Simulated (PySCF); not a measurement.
Mg(OH)(SeH) (H₂MgOSe), SMILES [OH][Mg][SeH]. Heavy atoms are numbered as in [Mg:1]([OH:2])[SeH:4]. Hydrogens are named by the atom that carries them.

Geometry optimised at PBE0-D3(BJ)/def2-TZVP. The geometry has at least one imaginary mode, so it is a saddle point at that level. The values are those of a single conformer.

Level of theory: CAM-B3LYP/def2-TZVPD (PySCF).

Mulliken values depend strongly on the basis, most of all with diffuse functions as here. ESP charges are fitted to the potential on shells at 1.4 to 2.0 van der Waals radii. Atomic charges (e), one atom of each kind:

```tsv
atom	IAO	Mulliken	meta-Löwdin	ESP fit
Mg1	1.58	0.99	1.49	0.98
O2 (OH)	-1.25	-0.83	-1.18	-1.05
H on O2	0.37	0.24	0.34	0.46
Se4 (SeH)	-0.75	-0.47	-0.71	-0.48
H on Se4	0.04	0.08	0.06	0.09
```
